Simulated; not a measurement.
## Nudged elastic band run: C4H10OSi

The input (input.yaml):

```yaml
crystal:
  periodic: [false, false, false]
  atoms:
    - { symbol: C, position_ang: [-0.880477, -1.000594, 0.847982] }
    - { symbol: C, position_ang: [-0.019269, 0.074395, 0.184745] }
    - { symbol: C, position_ang: [1.47531, -0.102532, 0.492486] }
    - { symbol: Si, position_ang: [-0.254393, -0.011559, -1.7164] }
    - { symbol: C, position_ang: [-0.464209, 1.451669, 0.590467] }
    - { symbol: O, position_ang: [-1.523877, 1.716477, 1.109743] }
    - { symbol: H, position_ang: [-0.605974, -2.001683, 0.497623] }
    - { symbol: H, position_ang: [-1.943661, -0.837617, 0.650751] }
    - { symbol: H, position_ang: [-0.744608, -0.974701, 1.93647] }
    - { symbol: H, position_ang: [2.08092, 0.706098, 0.065663] }
    - { symbol: H, position_ang: [1.853158, -1.04935, 0.092053] }
    - { symbol: H, position_ang: [1.645785, -0.111769, 1.576817] }
    - { symbol: H, position_ang: [0.50777, 1.080794, -2.386102] }
    - { symbol: H, position_ang: [0.275497, -1.324471, -2.181407] }
    - { symbol: H, position_ang: [-1.693746, 0.102741, -2.074426] }
    - { symbol: H, position_ang: [0.268875, 2.259602, 0.357935] }
basis:
  gaussian: { orbitals: "6-31G*" }
hamiltonian:
  xc: pbe0
neb:
  order_check: false
  images: 5
  f_tol: 0.05
  max_iterations: 60
  final_atoms:
    - { symbol: C, position_ang: [-0.60967395, -0.75570312, 1.86256737] }
    - { symbol: C, position_ang: [0.04647932, -0.29720169, 0.59416645] }
    - { symbol: C, position_ang: [1.49725503, -0.64279181, 0.44643755] }
    - { symbol: Si, position_ang: [0.04797192, 0.95432297, -2.00493537] }
    - { symbol: C, position_ang: [-0.64381143, 0.35064833, -0.36234804] }
    - { symbol: O, position_ang: [-2.00620603, 0.52593212, -0.18826969] }
    - { symbol: H, position_ang: [-0.64484918, -1.85307934, 1.90853859] }
    - { symbol: H, position_ang: [-1.62996978, -0.37773342, 1.94821885] }
    - { symbol: H, position_ang: [-0.03367676, -0.42332222, 2.73646901] }
    - { symbol: H, position_ang: [1.94920333, -0.23971509, -0.4658301] }
    - { symbol: H, position_ang: [1.63764659, -1.73218521, 0.42919235] }
    - { symbol: H, position_ang: [2.0779053, -0.26547615, 1.29896612] }
    - { symbol: H, position_ang: [1.39330985, 1.58065165, -1.89409891] }
    - { symbol: H, position_ang: [0.10683696, -0.1101013, -3.0470948] }
    - { symbol: H, position_ang: [-0.91303268, 1.99678547, -2.48301239] }
    - { symbol: H, position_ang: [-2.2982875, 1.26646882, -0.73456699] }
  initial_path:
    images:
      - { positions_ang: [[-0.880477, -1.000594, 0.847982], [-0.019269, 0.074395, 0.184745], [1.47531, -0.102532, 0.492486], [-0.254393, -0.011559, -1.7164], [-0.464209, 1.451669, 0.590467], [-1.523877, 1.716477, 1.109743], [-0.605974, -2.001683, 0.497623], [-1.943661, -0.837617, 0.650751], [-0.744608, -0.974701, 1.93647], [2.08092, 0.706098, 0.065663], [1.853158, -1.04935, 0.092053], [1.645785, -0.111769, 1.576817], [0.50777, 1.080794, -2.386102], [0.275497, -1.324471, -2.181407], [-1.693746, 0.102741, -2.074426], [0.268875, 2.259602, 0.357935]] }
      - { positions_ang: [[-0.85552688, -1.00632565, 0.84817146], [-0.00376457, 0.06282223, 0.1499726], [1.47389827, -0.13544148, 0.47903515], [-0.22297537, -0.02666501, -1.75193088], [-0.41437364, 1.45251432, 0.56257882], [-1.45415409, 1.73683252, 1.12969263], [-0.59522768, -2.00195191, 0.52153373], [-1.92179415, -0.82752083, 0.63810892], [-0.73706122, -0.9343211, 1.94523529], [2.11419657, 0.6408097, 0.04309734], [1.84193385, -1.10370391, 0.13134722], [1.65432887, -0.10192195, 1.57220853], [0.52315453, 1.05493011, -2.42031939], [0.23942035, -1.3458721, -2.21556105], [-1.68334486, 0.11608604, -2.10201171], [0.018391, 2.39722902, 0.51324133]] }
      - { positions_ang: [[-0.83057676, -1.01205729, 0.84836093], [0.01173987, 0.05124946, 0.1152002], [1.47248653, -0.16835096, 0.46558431], [-0.19155774, -0.04177102, -1.78746176], [-0.36453827, 1.45335964, 0.53469063], [-1.38443118, 1.75718804, 1.14964226], [-0.58448136, -2.00222082, 0.54544445], [-1.8999273, -0.81742466, 0.62546685], [-0.72951443, -0.8939412, 1.95400058], [2.14747314, 0.57552141, 0.02053169], [1.83070971, -1.15805782, 0.17064143], [1.66287273, -0.09207489, 1.56760007], [0.53853906, 1.02906622, -2.45453677], [0.2033437, -1.3672732, -2.24971511], [-1.67294371, 0.12943108, -2.12959742], [-0.23209299, 2.53485603, 0.66854766]] }
      - { positions_ang: [[-0.80562664, -1.01778894, 0.84855039], [0.0272443, 0.03967669, 0.0804278], [1.4710748, -0.20126044, 0.45213346], [-0.16014011, -0.05687702, -1.82299263], [-0.31470291, 1.45420495, 0.50680245], [-1.31470827, 1.77754357, 1.16959189], [-0.57373504, -2.00248974, 0.56935518], [-1.87806045, -0.80732849, 0.61282477], [-0.72196765, -0.8535613, 1.96276587], [2.18074971, 0.51023311, -0.00203397], [1.81948556, -1.21241174, 0.20993565], [1.6714166, -0.08222784, 1.5629916], [0.55392359, 1.00320233, -2.48875416], [0.16726705, -1.3886743, -2.28386916], [-1.66254257, 0.14277611, -2.15718313], [-0.48257699, 2.67248305, 0.82385399]] }
      - { positions_ang: [[-0.74030907, -0.930427, 1.18655605], [0.03365598, -0.07261611, 0.25167402], [1.47980154, -0.34843757, 0.45023482], [-0.09076943, 0.28018964, -1.88364021], [-0.42440575, 1.08635275, 0.21708562], [-1.54520752, 1.36033975, 0.71697136], [-0.59743975, -1.95268627, 1.01574965], [-1.79536356, -0.66413013, 1.05795613], [-0.49253735, -0.71014827, 2.22066692], [2.10356758, 0.26025038, -0.15663268], [1.75887257, -1.38566956, 0.28302122], [1.80691283, -0.14331061, 1.47498311], [0.83371901, 1.19568544, -2.29053574], [0.14712369, -0.9624833, -2.53827771], [-1.41270594, 0.76077923, -2.26579288], [-1.08781382, 2.20381164, 0.30438033]] }
      - { positions_ang: [[-0.67499151, -0.84306506, 1.52456171], [0.04006765, -0.1849089, 0.42292023], [1.48852829, -0.49561469, 0.44833619], [-0.02139876, 0.61725631, -1.94428779], [-0.53410859, 0.71850054, -0.07263121], [-1.77570678, 0.94313593, 0.26435083], [-0.62114447, -1.90288281, 1.46214412], [-1.71266667, -0.52093178, 1.50308749], [-0.26310705, -0.56673525, 2.47856796], [2.02638546, 0.01026764, -0.31123139], [1.69825958, -1.55892738, 0.35610679], [1.94240906, -0.20439338, 1.38697462], [1.11351443, 1.38816854, -2.09231733], [0.12698033, -0.5362923, -2.79268626], [-1.16286931, 1.37878235, -2.37440264], [-1.69305066, 1.73514023, -0.21509333]] }
      - { positions_ang: [[-0.60967395, -0.75570312, 1.86256737], [0.04647932, -0.29720169, 0.59416645], [1.49725503, -0.64279181, 0.44643755], [0.04797192, 0.95432297, -2.00493537], [-0.64381143, 0.35064833, -0.36234804], [-2.00620603, 0.52593212, -0.18826969], [-0.64484918, -1.85307934, 1.90853859], [-1.62996978, -0.37773342, 1.94821885], [-0.03367676, -0.42332222, 2.73646901], [1.94920333, -0.23971509, -0.4658301], [1.63764659, -1.73218521, 0.42919235], [2.0779053, -0.26547615, 1.29896612], [1.39330985, 1.58065165, -1.89409891], [0.10683696, -0.1101013, -3.0470948], [-0.91303268, 1.99678547, -2.48301239], [-2.2982875, 1.26646882, -0.73456699]] }
```

Run as:

```bash
$ dft run input.yaml --threads 2 --pin off --max-ram 3072MiB --backend cpu --events-out ev --progress --plain --runs-dir out
```

Output, in part (warnings, iteration lines, the closing report on the highest movable image, with atoms numbered from 0):

```
NEB end point (image 0): max|allowed force component| = 1.369e-2 eV/Å (the criterion of neb.relax_end_points is 1.000e-2)
NEB end point (image 6): max|allowed force component| = 1.717e-2 eV/Å (the criterion of neb.relax_end_points is 1.000e-2)
NEB iter   1: max|band force component| = 1.114e1 eV/Å  barrier→ = 5.6674 eV  barrier← = 5.1469 eV  Δτ_max = 0.2000 Å  (189 SCF iters)
NEB iter   2: max|band force component| = 3.355e0 eV/Å  barrier→ = 3.9258 eV  barrier← = 3.4054 eV  Δτ_max = 0.2000 Å  (152 SCF iters)
NEB iter   3: max|band force component| = 3.534e0 eV/Å  barrier→ = 4.0630 eV  barrier← = 3.5426 eV  Δτ_max = 0.1917 Å  (151 SCF iters)
NEB iter   4: max|band force component| = 3.784e0 eV/Å  barrier→ = 4.5089 eV  barrier← = 3.9884 eV  Δτ_max = 0.1012 Å  (157 SCF iters)
NEB iter   5: max|band force component| = 2.813e0 eV/Å  barrier→ = 4.7216 eV  barrier← = 4.2011 eV  Δτ_max = 0.1011 Å  (151 SCF iters)
NEB iter   6: max|band force component| = 3.165e0 eV/Å  barrier→ = 4.2110 eV  barrier← = 3.6905 eV  Δτ_max = 0.2000 Å  (151 SCF iters)
NEB iter   7: max|band force component| = 5.191e0 eV/Å  barrier→ = 3.2310 eV  barrier← = 2.7105 eV  Δτ_max = 0.1004 Å  (151 SCF iters)
NEB iter   8: max|band force component| = 3.092e0 eV/Å  barrier→ = 2.4839 eV  barrier← = 1.9635 eV  Δτ_max = 0.2000 Å  (150 SCF iters)
NEB iter   9: max|band force component| = 3.111e0 eV/Å  barrier→ = 2.8134 eV  barrier← = 2.2930 eV  Δτ_max = 0.2000 Å  (146 SCF iters)
NEB iter  10: max|band force component| = 9.345e-1 eV/Å  barrier→ = 2.3452 eV  barrier← = 1.8247 eV  Δτ_max = 0.2000 Å  (147 SCF iters)
NEB iter  11: max|band force component| = 5.896e-1 eV/Å  barrier→ = 1.9845 eV  barrier← = 1.4640 eV  Δτ_max = 0.2000 Å  (148 SCF iters)
NEB iter  12: max|band force component| = 3.379e0 eV/Å  barrier→ = 1.7806 eV  barrier← = 1.2601 eV  Δτ_max = 0.1015 Å  (152 SCF iters)
NEB iter  13: max|band force component| = 1.499e0 eV/Å  barrier→ = 1.8079 eV  barrier← = 1.2874 eV  Δτ_max = 0.1897 Å  (146 SCF iters)
NEB iter  14: max|band force component| = 7.131e-1 eV/Å  barrier→ = 1.8887 eV  barrier← = 1.3682 eV  Δτ_max = 0.1998 Å  (144 SCF iters)
NEB iter  15: max|band force component| = 9.658e-1 eV/Å  barrier→ = 1.8584 eV  barrier← = 1.3379 eV  Δτ_max = 0.0999 Å  (147 SCF iters)
NEB iter  16: max|band force component| = 1.268e0 eV/Å  barrier→ = 1.8285 eV  barrier← = 1.3080 eV  CI = image 2  Δτ_max = 0.2000 Å  (146 SCF iters)
NEB iter  17: max|band force component| = 4.613e0 eV/Å  barrier→ = 3.2590 eV  barrier← = 2.7385 eV  CI = image 2  Δτ_max = 0.1000 Å  (148 SCF iters)
NEB iter  18: max|band force component| = 4.763e0 eV/Å  barrier→ = 3.2677 eV  barrier← = 2.7473 eV  CI = image 2  Δτ_max = 0.2000 Å  (149 SCF iters)
NEB iter  19: max|band force component| = 4.417e0 eV/Å  barrier→ = 3.3558 eV  barrier← = 2.8353 eV  CI = image 2  Δτ_max = 0.2000 Å  (157 SCF iters)
NEB iter  20: max|band force component| = 3.781e0 eV/Å  barrier→ = 3.4636 eV  barrier← = 2.9432 eV  CI = image 2  Δτ_max = 0.2000 Å  (151 SCF iters)
NEB iter  21: max|band force component| = 2.849e0 eV/Å  barrier→ = 3.6718 eV  barrier← = 3.1514 eV  CI = image 2  Δτ_max = 0.2000 Å  (151 SCF iters)
NEB iter  22: max|band force component| = 1.939e0 eV/Å  barrier→ = 3.9107 eV  barrier← = 3.3902 eV  CI = image 2  Δτ_max = 0.1965 Å  (148 SCF iters)
NEB iter  23: max|band force component| = 1.595e0 eV/Å  barrier→ = 3.8558 eV  barrier← = 3.3353 eV  CI = image 2  Δτ_max = 0.2000 Å  (148 SCF iters)
NEB iter  24: max|band force component| = 1.013e0 eV/Å  barrier→ = 3.7114 eV  barrier← = 3.1909 eV  CI = image 2  Δτ_max = 0.2000 Å  (147 SCF iters)
NEB iter  25: max|band force component| = 6.503e-1 eV/Å  barrier→ = 3.6572 eV  barrier← = 3.1367 eV  CI = image 2  Δτ_max = 0.2000 Å  (148 SCF iters)
NEB iter  26: max|band force component| = 9.630e-1 eV/Å  barrier→ = 3.5988 eV  barrier← = 3.0783 eV  CI = image 2  Δτ_max = 0.1002 Å  (146 SCF iters)
NEB iter  27: max|band force component| = 4.109e-1 eV/Å  barrier→ = 3.5716 eV  barrier← = 3.0511 eV  CI = image 2  Δτ_max = 0.1999 Å  (142 SCF iters)
NEB iter  28: max|band force component| = 4.067e-1 eV/Å  barrier→ = 3.5264 eV  barrier← = 3.0060 eV  CI = image 2  Δτ_max = 0.2000 Å  (148 SCF iters)
NEB iter  29: max|band force component| = 3.613e-1 eV/Å  barrier→ = 3.4948 eV  barrier← = 2.9743 eV  CI = image 2  Δτ_max = 0.1997 Å  (145 SCF iters)
NEB iter  30: max|band force component| = 3.765e-1 eV/Å  barrier→ = 3.4747 eV  barrier← = 2.9542 eV  CI = image 2  Δτ_max = 0.2000 Å  (145 SCF iters)
NEB iter  31: max|band force component| = 2.091e-1 eV/Å  barrier→ = 3.4611 eV  barrier← = 2.9407 eV  CI = image 2  Δτ_max = 0.1378 Å  (149 SCF iters)
NEB iter  32: max|band force component| = 1.467e-1 eV/Å  barrier→ = 3.4535 eV  barrier← = 2.9331 eV  CI = image 2  Δτ_max = 0.2000 Å  (147 SCF iters)
NEB iter  33: max|band force component| = 4.359e-1 eV/Å  barrier→ = 3.4515 eV  barrier← = 2.9310 eV  CI = image 2  Δτ_max = 0.0567 Å  (143 SCF iters)
NEB iter  34: max|band force component| = 4.764e-1 eV/Å  barrier→ = 3.4480 eV  barrier← = 2.9275 eV  CI = image 2  Δτ_max = 0.0284 Å  (147 SCF iters)
NEB iter  35: max|band force component| = 7.870e-2 eV/Å  barrier→ = 3.4471 eV  barrier← = 2.9266 eV  CI = image 2  Δτ_max = 0.0567 Å  (138 SCF iters)
NEB iter  36: max|band force component| = 6.708e-2 eV/Å  barrier→ = 3.4469 eV  barrier← = 2.9264 eV  CI = image 2  Δτ_max = 0.0348 Å  (128 SCF iters)
NEB iter  37: max|band force component| = 4.831e-2 eV/Å  barrier→ = 3.4466 eV  barrier← = 2.9261 eV  CI = image 2  Δτ_max = 0.0000 Å  (275 SCF iters)
Total energy: -14220.69986261 eV, -522.6010808143 hartree
Atom 0 at    -0.640698    -0.941818     1.720600 Å, force    -0.012287     0.002425     0.010372 eV/Å
Atom 1 at     0.065110    -0.306954     0.572906 Å, force     0.009752     0.012600    -0.008312 eV/Å
Atom 2 at     1.551207    -0.375676     0.511500 Å, force     0.010477    -0.001353     0.003192 eV/Å
Atom 3 at    -0.245139     0.856713    -2.157524 Å, force     0.019641    -0.005645    -0.018463 eV/Å
Atom 4 at    -0.707337     0.396574    -0.364300 Å, force    -0.048844     0.011127    -0.006679 eV/Å
Atom 5 at    -2.049582     0.580592    -0.204126 Å, force     0.018651     0.002454     0.006199 eV/Å
Atom 6 at    -0.108483    -1.835716     2.064294 Å, force     0.001747    -0.000661    -0.002348 eV/Å
Atom 7 at    -1.669333    -1.185338     1.437492 Å, force     0.001272    -0.002144    -0.000125 eV/Å
Atom 8 at    -0.701534    -0.259058     2.581496 Å, force     0.003018     0.000084     0.000134 eV/Å
Atom 9 at     1.967057     0.193007    -0.324025 Å, force    -0.000035     0.000751     0.000182 eV/Å
Atom 10 at     1.876069    -1.420964     0.404730 Å, force    -0.000641     0.000957    -0.002115 eV/Å
Atom 11 at     2.004711    -0.009876     1.443119 Å, force    -0.003481     0.001196     0.001118 eV/Å
Atom 12 at     1.204002     0.754428    -2.508139 Å, force    -0.001913    -0.001160    -0.000435 eV/Å
Atom 13 at    -1.014035    -0.077623    -3.018321 Å, force    -0.000760     0.000678    -0.000045 eV/Å
Atom 14 at    -0.691860     2.252754    -2.397356 Å, force    -0.000169     0.001315    -0.000052 eV/Å
Atom 15 at    -0.863054     1.356455     0.282054 Å, force     0.003571    -0.022624     0.017376 eV/Å
Dipole moment:     0.697993    -0.093288     0.343296 e Å
```

The run converged. The profile has 2 maxima (images 2, 5) with wells between them (image 4): this band takes more than one step, which may be the mechanism or a detour left from its start path. Neighbouring images differ by up to 3.1 eV, so the band resolves the path poorly. A vibrational analysis at the climbing image gives 2 clearly imaginary modes (1391i, 103i cm⁻¹): a point of higher order, so a lower path passes nearby. The orbitals stay closed-shell, which can raise the energy where a bond breaks towards radicals; this wasn't checked here.

Final band (atoms are numbered from 1 in the order of the input):

```tsv
image	path coordinate (Å)	energy (eV)	C2–Si4 (Å)	C5–H16 (Å)	Si4–C5 (Å)
0	0.00	0.00	1.92	1.12	2.74
1	3.31	0.33	1.96	1.11	2.57
2	6.61	3.45	2.98	1.17	1.91
3	8.13	0.60	2.94	1.91	1.88
4	9.65	0.52	2.90	1.93	1.88
5	11.18	0.56	2.88	1.93	1.88
6	12.70	0.52	2.88	1.93	1.88
```

Time of the run: 9.4 min on 2 threads of Intel(R) Xeon(R) Platinum 8488C (Sapphire Rapids), on a shared host, peak memory 0.32 GiB.
